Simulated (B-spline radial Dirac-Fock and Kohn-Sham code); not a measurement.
Model: Dirac-Fock ΔSCF + Breit + QED. Program: a radial finite-basis atomic code. The model has no electron correlation.

**Question.** An atom or ion in its tabulated ground configuration has these computed binding energies (the last is its least bound level). Which is it?

```tsv
level	binding energy (eV)
2s	22763.3
3s	7418.6
3p3/2	6268.1
3d5/2	5562.0
4s	3302.8
4p1/2	3142.5
4d	2617.9
```

**Answer.** Th⁴⁷⁺: Z = 90 with 43 electrons, [Kr] 4d7.

**Question.** Identify the element and charge state from the binding energies below (tabulated ground configuration; the least bound level is included).

| level | binding energy (eV) |
| --- | --- |
| M2 | 8473.8 |
| M5 | 5869.8 |
| N2 | 2931.7 |
| N3 | 2477.1 |
| N4 | 2146.4 |
| N7 | 1611.4 |
| O4,5 | 1007.4 |

**Answer.** Lr³²⁺: Z = 103 with 71 electrons, [Xe] 4f14 5d3.

**Question.** Identify the element and charge state from the binding energies below (tabulated ground configuration; the least bound level is included).

```
level  binding energy (eV)
   1s              78708.3
   2s              15967.7
2p3/2              13761.7
3p1/2               5324.0
3d3/2               4540.3
3d5/2               4459.6
   4s               2721.1
```

**Answer.** Ir⁴⁸⁺: Z = 77 with 29 electrons, [Ar] 3d10 4s1. The hydrogen-like estimate √(E/Ry) = 76.1 for the K level lies 0.9 below Z (screening lowers it, relativity raises it); the outermost level, at 2721.1 eV, fixes the charge.

**Question.** Identify the element and charge state from the binding energies below (tabulated ground configuration; the least bound level is included).

| level | binding energy (eV) |
| --- | --- |
| 2s | 3474.0 |
| 2p3/2 | 3082.9 |
| 3p3/2 | 697.4 |
| 3d3/2 | 518.3 |
| 3d5/2 | 514.0 |
| 4s | 280.8 |
| 4p | 245.1 |

**Answer.** Ru¹¹⁺: Z = 44 with 33 electrons, [Ar] 3d10 4s2 4p3.

**Question.** An atom or ion in its tabulated ground configuration has these computed binding energies (the last is its least bound level). Which is it?

| level | binding energy (eV) |
| --- | --- |
| K | 169771.2 |
| L1 | 34713.7 |
| M1 | 9939.6 |
| N6 | 1726.5 |
| N7 | 1699.0 |
| O1 | 1477.7 |
| O4,5 | 1021.3 |

**Answer.** Bh³¹⁺: Z = 107 with 76 electrons, [Xe] 4f14 5d8. The hydrogen-like estimate √(E/Ry) = 111.7 for the K level lies 4.7 above Z (screening lowers it, relativity raises it); the outermost level, at 1021.3 eV, fixes the charge.
